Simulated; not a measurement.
`C[CH]([AlH2])CN` + HCl → `C[CH]([AlH2])CCl` + NH₃  (substitution at a C–N bond)

Calculated with an electronic-structure code (gas phase, PBE0-D4/def2-TZVP geometries, no zero-point term in ΔE). CBS: MP2 limit from def2 TZ/QZ plus the TZ coupled-cluster correction, frozen cores. This one scheme is used for every species. DFT in def2-TZVPP. Each species was taken in one conformer, which may not be the lowest.

```tsv
species	PBE-D4 energy (Eh)
`C[CH]([AlH2])CN`	-417.19168
HCl	-460.62759
`C[CH]([AlH2])CCl`	-821.31870
NH₃	-56.51101
```

Problem. Work out ΔE.

Solution. ΔE = (-821.31870) + (-56.51101) − (-417.19168) − (-460.62759) = -0.01044 Eh = -6.6 kcal/mol. CCSD(T)/CBS gives -6.1 kcal/mol.

Largest T1 diagnostic among the species: 0.010.

Wall-clock times of runs on species here: CCSD(T)/def2-TZVPP single point (4 runs), 0.25 s to 14 min each. They ran on 2 to 4 threads of AMD EPYC 7R13 or Arm Neoverse V1 (where recorded). Some shared hosts; development build.
